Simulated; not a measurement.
Species: the erbium ion Er+. Configuration: [Xe] 4f12 6s1 (the NIST ground configuration). Method: scalar-relativistic Kohn-Sham, r2SCAN, spin-polarised, spherical densities, finite nucleus; open shells are filled with parallel spins first (spin-orbit coupling, left out, can overturn this in heavy ions); meta-GGA in the generalised Kohn-Sham scheme; Fermi nuclear charge, rms radius 5.2516 fm; computed with a radial shooting solver on a logarithmic mesh with Libxc functionals.

Normalised radial functions P(r) = r R(r), r in bohr:

r,5s up,5p up,4f up
0.001007,0.0493,0.0012,0.0000
0.001365,0.0625,0.0019,0.0000
0.001865,0.0788,0.0033,0.0000
0.002548,0.0979,0.0056,0.0000
0.003453,0.1185,0.0093,0.0000
0.004717,0.1398,0.0156,0.0000
0.006444,0.1576,0.0260,0.0000
0.008734,0.1656,0.0419,0.0000
0.01193,0.1549,0.0667,0.0001
0.0163,0.1138,0.1020,0.0003
0.02209,0.0360,0.1456,0.0008
0.03018,-0.0795,0.1922,0.0024
0.04123,-0.2011,0.2198,0.0071
0.05588,-0.2615,0.1949,0.0189
0.07634,-0.1822,0.0812,0.0487
0.1043,0.0622,-0.1150,0.1152
0.1413,0.3235,-0.2886,0.2411
0.1931,0.3325,-0.2706,0.4531
0.2638,-0.0605,0.0340,0.7319
0.3575,-0.5024,0.3975,0.9916
0.4884,-0.4253,0.4182,1.1254
0.6673,0.2613,-0.0615,1.0515
0.9043,0.9111,-0.6575,0.8345
1.235,1.0219,-0.9424,0.5706
1.688,0.6599,-0.7839,0.3421
2.287,0.2674,-0.4377,0.1835
3.125,0.0613,-0.1580,0.0838
4.269,0.0083,-0.0384,0.0336
5.786,0.0005,-0.0049,0.0103
7.904,0.0000,-0.0002,0.0018
10.8,0.0000,0.0000,0.0002

5s up: eigenvalue -60.455 eV, 4 radial nodes at r = 0.0246, 0.0976, 0.254, 0.602 bohr, <r> = 1.25 bohr, 90 % of the charge inside 1.81 bohr. 5p up: eigenvalue -34.240 eV, 3 radial nodes at r = 0.0878, 0.257, 0.647 bohr, <r> = 1.49 bohr, 90 % of the charge inside 2.19 bohr. 4f up: eigenvalue -10.477 eV, 0 radial nodes, <r> = 0.815 bohr, 90 % of the charge inside 1.42 bohr.

Run time: the calculation behind this took 0.3 s of wall time on one thread (processor not recorded).
